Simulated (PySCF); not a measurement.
## Substituent effects on heavy-element NMR

GIAO PBE0/pcSseg-1 with x2c-TZVPall-2c (s decontracted) on the heavy atoms, X2C, PBE0-D3(BJ)/def2-SVP geometries, gas phase, PySCF. M is the heaviest atom of each compound, L the lightest kind of atom bonded to it; the spin change is spin–orbit less spin-free X2C; one conformer each, equivalent atoms averaged; a dash stands where the basis or a missing run makes a value unusable.

Known, with spin–orbit coupling:
```csv
compound,M,"σ(M), ppm","δ(M), ppm (reference)",L,"σ(L), ppm","spin change at L, ppm","size of Vzz(M), au","ρ(M) less the first compound's, bohr⁻³"
[WH(CO)5]-,W,8590,-223 (W(CO)6),H,35.56,+1.00,1.55,–
```

**Question.** Fill in the table for: [WF(CO)5]-; [W(SH)(CO)5]-.

**Answer.** 
```
     compound  M  σ(M), ppm  δ(M), ppm (reference)  L  σ(L), ppm  spin change at L, ppm  size of Vzz(M), au  ρ(M) less the first compound's, bohr⁻³
   [WF(CO)5]-  W       7672           702 (W(CO)6)  C      -21.5                   +9.2                0.02                                    -1.1
[W(SH)(CO)5]-  W       8075           296 (W(CO)6)  C      -29.5                  +10.7                0.76                                    -1.2
```

Cost: 6 timed runs behind this (inputs of 12 to 13 atoms) needed 3 to 16 min of wall time each (median 8.4 min), on one thread of Arm Neoverse V2. The hosts were shared with other jobs.
